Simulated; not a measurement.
## Cost against result

Saddle point of C2H10OSi, closed shell (CH₆OSi ([CH3][SiH2][OH]) + CH₄ → C₂H₈Si (C[SiH2]C) + H₂O; bonds formed: Si1–C7, O2–H6; bonds broken: Si1–O2, H6–C7), PBE0-D4/def2-TZVP structure:

```xyz
14
angstrom
Si -0.8035 0.2023 -0.3156
O -0.1766 1.7015 0.6309
H -0.9711 0.0796 -1.7924
H -2.2006 0.6592 0.0462
C -0.6762 -1.3990 0.6517
H 0.7457 1.2022 0.2911
C 1.3562 0.3124 -0.7801
H -0.4068 1.7767 1.5656
H -1.6439 -1.9065 0.6484
H 0.0844 -2.0780 0.2651
H -0.4300 -1.1877 1.6975
H 1.3596 -0.7197 -1.1327
H 2.2450 0.3935 -0.1336
H 1.5176 0.9639 -1.6420
```

Barriers are electronic and count from the start structure reached by relaxing down the imaginary mode.

Computed with an electronic-structure code (basis: as named in each row); correlated methods freeze the cores. B3LYP uses VWN-RPA correlation. Extrapolation: Hartree–Fock as exp(−7.88 √X), correlation as X^−2.97.

Times are rough, for one single point on 8 threads of a shared host (Arm Neoverse V1).

The estimate by CCSD(T) at an estimated basis limit (MP2 extrapolated from triple and quadruple zeta, plus CCSD(T) − MP2 in triple zeta) is 72.56 kcal/mol.

```
      method       basis  time (s)  barrier (kcal/mol)  method less estimate
          HF      STO-3G   under 1               97.80                 25.24
      PBE-D4      STO-3G   under 1               53.35                -19.22
       SPW92    def2-SVP   under 1               49.69                -22.87
    B3LYP-D4       6-31G   under 1               66.11                 -6.45
      PBE-D4    def2-SVP   under 1               59.34                -13.22
     PBE0-D4    def2-SVP   under 1               64.30                 -8.26
       SPW92  def2-TZVPP   under 1               53.39                -19.17
      PBE-D4  def2-TZVPP         1               62.78                 -9.79
     BLYP-D4  def2-TZVPP         1               69.58                 -2.99
    B3LYP-D4  def2-TZVPP         2               72.70                  0.13
    BHLYP-D4  def2-TZVPP         2               78.20                  5.63
     PBE0-D4  def2-TZVPP         2               67.22                 -5.35
CAM-B3LYP-D4  def2-TZVPP         2               73.64                  1.07
     wB97M-V    def2-SVP         2               66.47                 -6.09
   r2SCAN-D4  def2-TZVPP         3               67.75                 -4.81
  r2SCAN0-D4  def2-TZVPP         3               70.30                 -2.26
     CCSD(T)    def2-SVP         3               74.18                  1.62
      B2PLYP  def2-TZVPP         3               74.24                  1.68
    PBE-QIDH  def2-TZVPP         4               70.78                 -1.78
  RPA on PBE  def2-TZVPP         4               73.00                  0.43
     wB97X-V  def2-TZVPP         5               72.17                 -0.39
      B97M-V  def2-TZVPP         6               72.16                 -0.40
     wB97M-V  def2-TZVPP         6               70.18                 -2.39
         MP2  def2-QZVPP        16               71.28                 -1.29
     CCSD(T)  def2-TZVPP       110               72.82                  0.25
```

All methods are single points on the PBE0-D4 structures.

No T1 diagnostic of these runs exceeds 0.011.

Labels in which every atom is bracketed show which atoms are joined, not bond orders.
